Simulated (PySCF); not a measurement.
What settings do to a single point of [Gd(H2CO)2]3+

The sound run of [Gd(H2CO)2]3+ (singlet in the valence; each metal's 4f electrons, 7 of them, lie in its core potential, out of spins and levels) uses PySCF 2.14.0, RKS PBE, Gd lcecp-1-SVP with ECP53, O def2-SVP, C def2-SVP, H def2-SVP; non-relativistic Hamiltonian with scalar-relativistic core potentials where named; density fitting; no spin-orbit coupling, grid (50, 194), threshold 1e-8 Eh and 55 cycles, at the relaxed geometry:

```xyz
9

Gd    0.0000    0.0000    0.0000
O     0.0000    0.0000    2.2011
C     0.0000    0.0000    3.4629
H     0.6921   -0.6838    4.0178
H    -0.6921    0.6838    4.0178
O     0.0000    0.0000   -2.2011
C     0.0000    0.0000   -3.4629
H     0.6921    0.6838   -4.0178
H    -0.6921   -0.6838   -4.0178
```

There Gd1 has a Mulliken charge of 2.05 e and the dipole about the centre of mass is 0.00 D. Each run below changes one thing and starts from free metal ions and neutral atoms unless it says otherwise; with 55 cycles, smearing, a level shift and second-order steps follow where DIIS fails, and their cycles count. Energy shifts count from the sound run. On f atoms grids over 110 angular points are at least (60, 302).

| change | outcome | cycles | energy shift (eV) | largest force component (eV/Å) | charge on Gd1 (e) | dipole about the centre of mass (D) |
| --- | --- | --- | --- | --- | --- | --- |
| grid (99, 590) | converged | 11 | -0.0002 | 0.01 | 2.05 | 0.00 |
| charge changed by +5, spin kept, limit 99 cycles | refused | – | – | – | – | – |
| spin (2S) set to 1, limit 59 cycles | refused | – | – | – | – | – |
| start from a density of up to 30 smeared cycles (not counted) | converged | 8 | 0.0000 | 0.01 | 2.05 | 0.00 |
| threshold 0.0001 | converged | 8 | 0.0001 | 0.02 | 2.05 | 0.00 |

Problem. How does the run with this change end: all coordinates × 1.12?

Solution. outcome converged, cycles 12, energy shift (eV) 2.82, largest force component (eV/Å) 4.35, charge on Gd1 (e) 2.10, dipole about the centre of mass (D) 0.00.

Forces carry noise of the integration grid, about 0.01 to 0.03 eV/Å.

A frequency check found unstable modes (2, the lowest at -35 cm⁻¹), so the relaxed geometry is a saddle point, or these are noise. An lcecp potential fixes the number of 4f electrons, so in runs with it no electron can move into or out of that shell.

Time and hardware: 6 of the runs behind this (PySCF; inputs of 9 atoms) took 5.3 to 75 s of wall time each (median 11 s), on 2 threads of Arm Neoverse V1. The hosts were shared with other jobs.
